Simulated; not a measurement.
The numbers below are computed, except where a source is named.
Isoelectronic series with 75 electrons, each ion in its NIST ground configuration. Code: a radial shooting solver on a logarithmic mesh with Libxc functionals. Model: Dirac Kohn-Sham, PBEsol, spin-unpolarised, spherical densities, point nucleus; open shells are shared between the two j in proportion to 2j + 1. Total energies (hartree) and orbital eigenvalues (hartree):

ion    configuration  E (hartree)      5d5/2      5d3/2      5p3/2
Am20+  [Xe] 4f14 5d7  -30380.1164  -18.28626  -18.75146  -22.62627
Cf23+  [Xe] 4f14 5d7  -32912.3797  -22.61359  -23.20173  -27.45670
Md26+  [Xe] 4f14 5d7  -35591.2227  -27.32234  -28.05350  -32.69056
Rf29+  [Xe] 4f14 5d7  -38427.4041  -32.40921  -33.30551  -38.32705
Bh32+  [Xe] 4f14 5d7  -41434.0971  -37.87171  -38.95742  -44.36623
Ds35+  [Xe] 4f14 5d7  -44627.7314  -43.70780  -45.00947  -50.80865

Run times: 6 timed runs behind this needed 0.17 to 0.18 s of wall time each (median 0.17 s), on one thread (processor not recorded).
